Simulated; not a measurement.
Results of a calculation; reference values are marked as such.
Species: Cm IV. Configuration: [Rn] 5f7. Code: a radial shooting solver on a logarithmic mesh with Libxc functionals. Model: scalar-relativistic Kohn-Sham, PBE, spin-unpolarised, spherical densities, point nucleus.

Normalised radial functions P(r) = r R(r), r in bohr:

r              4f       5s
0.0009345  0.0000   0.1676
0.001079   0.0000   0.1823
0.001256   0.0000   0.1986
0.001451   0.0000   0.2147
0.001676   0.0000   0.2310
0.001951   0.0000   0.2483
0.002253   0.0000   0.2642
0.002602   0.0000   0.2791
0.003005   0.0000   0.2924
0.003498   0.0000   0.3037
0.00404    0.0000   0.3106
0.004666   0.0000   0.3127
0.005432   0.0001   0.3079
0.006273   0.0001   0.2952
0.007245   0.0002   0.2727
0.008367   0.0003   0.2387
0.00974    0.0004   0.1890
0.01125    0.0007   0.1277
0.01299    0.0012   0.0526
0.01512    0.0021  -0.0401
0.01747    0.0035  -0.1371
0.02017    0.0058  -0.2372
0.0233     0.0094  -0.3318
0.02712    0.0157  -0.4132
0.03132    0.0251  -0.4584
0.03617    0.0397  -0.4578
0.04211    0.0634  -0.3941
0.04863    0.0973  -0.2672
0.05616    0.1466  -0.0800
0.06486    0.2165   0.1482
0.07551    0.3187   0.3936
0.0872     0.4480   0.5770
0.1007     0.6120   0.6553
0.1172     0.8217   0.5739
0.1354     1.0479   0.3268
0.1564     1.2854  -0.0504
0.1806     1.5114  -0.4690
0.2102     1.7055  -0.8170
0.2428     1.8159  -0.9273
0.2804     1.8304  -0.7481
0.3264     1.7310  -0.2624
0.377      1.5373   0.3626
0.4354     1.2735   0.9746
0.5028     0.9781   1.4087
0.5854     0.6765   1.5681
0.676      0.4337   1.4396
0.7807     0.2508   1.1308
0.9089     0.1242   0.7468
1.05       0.0560   0.4333
1.212      0.0219   0.2159
1.4        0.0073   0.0915
1.63       0.0019   0.0305
1.882      0.0004   0.0088
2.174      0.0001   0.0020
2.531      0.0000   0.0003
2.923      0.0000   0.0000
3.375      0.0000   0.0000
3.898      0.0000   0.0000
4.538      0.0000   0.0000
5.241      0.0000   0.0000

4f: eigenvalue -494.29 eV, 0 radial nodes, <r> = 0.327 bohr, 90 % of the charge inside 0.505 bohr. 5s: eigenvalue -398.29 eV, 4 radial nodes at r = 0.0142, 0.0592, 0.154, 0.348 bohr, <r> = 0.613 bohr, 90 % of the charge inside 0.863 bohr.

Timing: the run behind this took 0.24 s of wall time on one thread (processor not recorded).
